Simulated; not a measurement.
C2H6AlI (`C[CH2][AlH][I]`), relaxed with RKS PBE0-D4/def2-TZVP from a PBE-D4/def2-SVP geometry. The force threshold is 0.005 eV/Å; the program also tests the step.

Charge 0, multiplicity 1. I: def2 effective core potential.

Start:

```xyz
10

C     0.470   -0.335   -1.212
C    -0.600    0.280   -0.300
Al   -0.285    0.285    1.641
I     1.812   -0.748    2.537
H     0.671   -1.396   -0.955
H     0.173   -0.305   -2.282
H     1.439    0.198   -1.123
H    -0.804    1.341   -0.580
H    -1.585   -0.227   -0.439
H    -1.291    0.907    2.713
```

(1) By how much does the energy fall, and how many steps does the optimiser take? (Estimate.)

(2) Which bonds change most? (Best estimate.)

(3) Give the relaxed structure. (Estimate.)

Results:

(1) The calculation gave: 3.13 kJ/mol, in 4 steps.

(2) The calculation gave: Al3–I4 from 2.503 to 2.484 Å; C1–H5 from 1.110 to 1.093 Å; C2–H9 from 1.116 to 1.099 Å; C1–H7 from 1.110 to 1.093 Å.

(3) The calculation gave: 
```xyz
10

C     0.466   -0.333   -1.196
C    -0.605    0.279   -0.299
Al   -0.281    0.283    1.623
I     1.806   -0.739    2.503
H     0.652   -1.380   -0.945
H     0.183   -0.293   -2.252
H     1.422    0.187   -1.093
H    -0.800    1.323   -0.583
H    -1.570   -0.227   -0.447
H    -1.273    0.899    2.689
```

Wall time of a run on this molecule (10 atoms): PBE0-D4/def2-TZVP relaxation, 20 s. It ran on 4 threads of Arm Neoverse V1. The host was shared with other jobs. The program was a development build.
